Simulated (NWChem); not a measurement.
AlH4SF; SMILES of its parts S.[F][AlH2]

```xyz
7

Al    -0.6840    -0.9682     0.0163
H     -1.5447    -0.9272     1.3525
H     -1.3209    -0.9096    -1.4392
F      0.8369    -1.6619     0.1338
S      0.0885     1.5164     0.0959
H      0.9271     1.4315     1.1498
H      1.0863     1.4469    -0.8099
```
Atoms are numbered in this order, from 1.

Program: NWChem. The geometry was optimised at B3LYP/6-31G* (spherical d). Vzz is the largest principal value of the second derivative of the potential at the nucleus (NWChem prints the opposite sign); η is the asymmetry. Non-relativistic.

Task: What does the run give for Hartree-Fock/def2-TZVP? Quantities: Vzz Al1 (a.u.); η Al1; Vzz S5 (a.u.); η S5.

Result: 
```
Quantity         Value
--------------  ------
Vzz Al1 (a.u.)   1.045
η Al1             0.40
Vzz S5 (a.u.)   -2.432
η S5              0.75
```
